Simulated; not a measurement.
System: C3H8S, charge 0, singlet. C3H8S (propane-2-thiol, SMILES CC(C)S).
B3LYP-D3(BJ)/def2-TZVP minimum from the program:
```
C
H 1 1.0932
C 1 1.5240 2 109.03
H 3 1.0892 1 111.32 2 -57.57
H 3 1.0925 4 108.08 1 121.64
H 3 1.0935 4 108.61 5 116.70
C 1 1.5240 2 109.03 3 123.02
H 7 1.0892 1 111.32 2 57.57
H 7 1.0925 8 108.08 1 -121.64
H 7 1.0935 8 108.61 9 -116.70
S 1 1.8398 2 102.10 3 -118.49
H 11 1.3447 1 96.42 2 180.00
```

Wanted: atomisation energy (electronic, to ground-state atoms), in kcal/mol. Radicals and triplets start from unrestricted determinants; spin-orbit coupling is neglected. CBS(X,Y): correlation extrapolated as X^-3, Hartree-Fock from the larger set. A bracket is a step between two methods taken in the basis named. The functionals are non-relativistic, so their misses hold any scalar relativity. 'core' is core correlation in cc-pwCVTZ (1s frozen past Ne), 'X2C' scalar relativity in cc-pVTZ-DK, both at CCSD(T). For partners of very few electrons the exact lower level stands in for a higher one.

CCSD(T)/CBS(cc-pV(T+d)Z,cc-pV(Q+d)Z) + [CCSDT(Q) - CCSD(T)]/cc-pV(D+d)Z + core + X2C gives 1068.6 kcal/mol.

**Question.** What does PBE/def2-TZVPD give here, and how do the other levels compare?

**Answer.** PBE gives 1076.1 kcal/mol, 7.5 kcal/mol above it. Differences of the others: B3LYP/def2-TZVPD -12.9; PBE0/def2-TZVPD -3.1; wB97M-V/def2-TZVPD -0.9; CCSD(T)/CBS(cc-pV(T+d)Z,cc-pV(Q+d)Z) + core + X2C -0.5 kcal/mol. Nearer than PBE: PBE0/def2-TZVPD, wB97M-V/def2-TZVPD, CCSD(T)/CBS(cc-pV(T+d)Z,cc-pV(Q+d)Z) + core + X2C.
